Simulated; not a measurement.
Results of a calculation; reference values are marked as such.
Q: Ionisation of Am, [Rn] 5f7 7s2, to Am+, [Rn] 5f7 7s1, under several functionals. Scalar-relativistic Kohn-Sham, spin-polarised, spherical densities, finite nucleus; open shells are filled with parallel spins first (spin-orbit coupling, left out, can overturn this in heavy ions); a radial shooting solver on a logarithmic mesh with Libxc functionals. Known Delta-SCF values: XLYP 5.987 eV. What does revPBE give, and what is its highest occupied eigenvalue?

A: 5.723 eV by Delta-SCF; the 7s eigenvalue is -3.522 eV. NIST: 5.974 eV (measured).

Time and hardware: 22 timed runs behind this took 0.31 to 1.8 s of wall time each (median 0.36 s), on one thread (processor not recorded).
